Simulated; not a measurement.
Values are calculated unless marked as measured or tabulated.
Neutral oganesson, [Rn] 5f14 6d10 7s2 7p6. Code: a radial shooting solver on a logarithmic mesh with Libxc functionals. Model: non-relativistic Kohn-Sham, exchange-only B88, spin-polarised, spherical densities, point nucleus. Every spin shell is full or empty, so the densities are truly spherical. Functionals are evaluated on that one density, not self-consistently. Rank these exchange functionals by their error against the exact value of the orbitals, and give that value: LDA, RPBE, AM05, B86b, EV93, revTPSS, MS2, Tao-Mo, MVS.

Answer. Exact: -645.709 hartree. From best to worst, with 100 (|E| - |E exact|)/|E exact| (equal figures are ties): MVS -0.02, B86b -0.07, RPBE -0.27, EV93 -0.64, MS2 -0.71, Tao-Mo -0.85, revTPSS -0.90, AM05 -3.09, LDA -3.22.

The run behind this took 0.33 s on one thread (processor not recorded).
